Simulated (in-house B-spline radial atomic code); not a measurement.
A run on As- that did not converge. Method: scalar-relativistic (X2C) wB97X, spin-polarised, spherical fractional occupations, Fermi nucleus of rms radius 4.0968 fm; computed with a B-spline radial code for spherical atoms.

Command:
```bash
python run_scf.py task.json out
```
Settings (nuclear radius in fm, mass in u):
```
Z                33
configuration    [Ar] 3d10 4s2 4p4
hamiltonian      x2c
method           wb97x
spin_polarised   True
nucleus          fermi
rms_radius       4.0968
atomic_mass      74.92159
speed_of_light   137.035999084
```

First and last ten iterations of the last attempt (damped for 15 steps, keeping 80 % of the old Fock matrix, then DIIS):
```
 iter        energy (Eh)    residual
    1       -2260.302717    3.89e-01
    2       -2260.661162    7.79e-02
    3       -2260.753942    4.96e-02
    4       -2260.792150    3.50e-02
    5       -2260.783406    2.59e-02
    6       -2260.810132    1.76e-02
    7       -2260.791919    1.39e-02
    8       -2260.814254    1.40e-02
    9       -2260.819511    1.16e-02
   10       -2260.786720    1.22e-02
  111       -2260.837819    1.14e-03
  112       -2260.837862    1.14e-03
  113       -2260.837708    1.19e-03
  114       -2260.837634    2.08e-03
  115       -2260.837732    1.68e-03
  116       -2260.837840    1.18e-03
  117       -2260.837847    1.10e-03
  118       -2260.837662    1.10e-03
  119       -2260.837633    1.17e-03
  120       -2260.837579    1.02e-03
 not converged after 120 iterations
```

The smallest residual met was 7.6e-04; the threshold is about 3e-07. No energy from this run should be used.Radii and densities under X2C are those of the two-component orbitals, without the picture-change correction, which makes inner s shells of heavy atoms about 5 % too small.

The run behind this lasted 11 s of wall time on one thread (processor not recorded).
